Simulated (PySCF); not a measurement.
## Steps of a relaxation of [Ac(NH3)]3+

[Ac(NH3)]3+ (singlet). PySCF 2.14.0, RKS PBE0, Ac Stuttgart RSC 1997 with ECP60, N def2-SVP, H def2-SVP; non-relativistic Hamiltonian with scalar-relativistic core potentials where named; density fitting; no spin-orbit coupling. Origin of the start: template. Columns: position (Å) and force (eV/Å). Energies are counted from the last step; some of the 7 steps are shown. Forces carry noise of the integration grid, about 0.01 to 0.03 eV/Å.

Run from Python with OMP_NUM_THREADS=2. Where DIIS fails, smearing, a level shift and second-order steps follow.
It took 34 s on 2 threads of Arm Neoverse V1, with other jobs on the host, from the converged density of the start.

```xyz
5
step 0  E = 0.086 eV
Ac    0.0000    0.0000   -0.1912     0.00    0.00    0.60
N     0.0000    0.0000    2.4788     0.00    0.00   -2.16
H     0.9392    0.0000    2.8768     0.56    0.00    0.52
H    -0.4696    0.8133    2.8768    -0.28    0.48    0.52
H    -0.4696   -0.8134    2.8768    -0.28   -0.48    0.52
```

```xyz
5
step 2  E = 0.007 eV
Ac    0.0000    0.0000   -0.1640     0.00    0.00    0.29
N     0.0000    0.0000    2.4201     0.00    0.00    0.09
H     0.9360    0.0000    2.8873    -0.13    0.00   -0.13
H    -0.4680    0.8106    2.8873     0.06   -0.11   -0.13
H    -0.4680   -0.8106    2.8873     0.06    0.11   -0.13
```

```xyz
5
step 4  E = 0.000 eV
Ac    0.0000    0.0000   -0.1321     0.00    0.00    0.00
N     0.0000    0.0000    2.4156     0.00    0.00    0.02
H     0.9333    0.0000    2.8782     0.03    0.00   -0.01
H    -0.4667    0.8082    2.8782    -0.02    0.03   -0.01
H    -0.4666   -0.8082    2.8782    -0.02   -0.03   -0.01
```

Problem. Where does the relaxation end?

Solution. It converges at step 6 in C3v:
```xyz
5
step 6  E = 0
Ac    0.0000    0.0000   -0.1306
N     0.0000    0.0000    2.4172
H     0.9351    0.0000    2.8771
H    -0.4676    0.8098    2.8771
H    -0.4675   -0.8098    2.8771
```

Problem. How did the contacts change?

Solution. 
```tsv
contact	start (Å)	end (Å)
Ac1–N2 (NH3)	2.670	2.548
```
